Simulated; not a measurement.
Results of a calculation; reference values are marked as such.
The cobalt ion Co7+, 20 electrons, occupied as [Ar] 3d1 4p1 (not the ground configuration).

Level of theory: scalar-relativistic Kohn-Sham, r2SCAN, spin-unpolarised, spherical densities, finite nucleus; meta-GGA in the generalised Kohn-Sham scheme; Fermi nuclear charge, rms radius 3.7875 fm (a radial shooting solver on a logarithmic mesh with Libxc functionals).

Energy parts (hartree):
part                       energy
total                 -1375.33976
kinetic                1393.71148
electron-nucleus      -3174.95526
Hartree                 460.09850
exchange-correlation    -54.19447

Orbitals (lengths in bohr, moments of r in powers of bohr; r(max) is where P^2 peaks; r(90%) holds 90 % of the orbital's charge):
| orbital | occ. | eigenvalue (hartree) | r(90%) | <r^2> | r(max) |
|---|---|---|---|---|---|
| 1s | 2 | -286.0905 | 0.100 | 0.004252 | 0.03679 |
| 2s | 2 | -39.69082 | 0.394 | 0.07648 | 0.2129 |
| 2p | 6 | -34.83789 | 0.367 | 0.06185 | 0.1722 |
| 3s | 2 | -9.40010 | 1.06 | 0.5907 | 0.6456 |
| 3p | 6 | -7.93100 | 1.10 | 0.6216 | 0.6460 |
| 3d | 1 | -5.63217 | 1.16 | 0.6359 | 0.5837 |
| 4s | 0 | -3.47364 | 2.36 | 3.096 | 1.574 |
| 4p | 1 | -3.03572 | 2.52 | 3.514 | 1.672 |
| 4d | 0 | -2.37639 | 2.84 | 4.346 | 1.847 |

The highest occupied level is 4p at -82.606 eV. The configuration is held as typed, so some empty levels lie below it. The density falls to 0.001 e/bohr^3 at r = 2.89 bohr. Summed over all electrons, <r^2> = 9.593 bohr^2, which gives a Langevin (diamagnetic) susceptibility term of -7.6 x 10^-6 cm^3/mol. The electron density at the nucleus is 1.738e+04 e/bohr^3 (large components only).

The run behind this needed 0.07 s of wall time on one thread (processor not recorded).
